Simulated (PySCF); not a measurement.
PySCF was given this input:
```python
from pyscf import gto, scf, dft

mol = gto.Mole()
mol.atom = '''
    Se   -0.002122    0.055731   -0.001401
    H    -0.991565   -0.986707    0.017580
    H     1.063712   -0.908138    0.030069
'''
mol.basis = 'cc-pvtz'
mol.charge = 0
mol.spin = 0
mol.verbose = 4
mol.build()

mf = dft.RKS(mol)
mf.xc = 'r2scan'
mf.kernel()
```

What total energy does R2SCAN/cc-pVTZ in PySCF give?

-2402.7788 Eh

What number of basis functions does R2SCAN/cc-pVTZ give?

71

Estimate the HOMO-LUMO gap that R2SCAN/cc-pVTZ returns for this input.

5.86 eV

Estimate the dipole moment that R2SCAN/cc-pVTZ returns for this input.

0.84 D

Give the HOMO energy at the level R2SCAN/cc-pVTZ.

-6.22 eV

Predict the Mulliken (on the basis functions themselves) charges in atom order from R2SCAN/cc-pVTZ.

Se1 -0.13, H2 0.07, H3 0.07
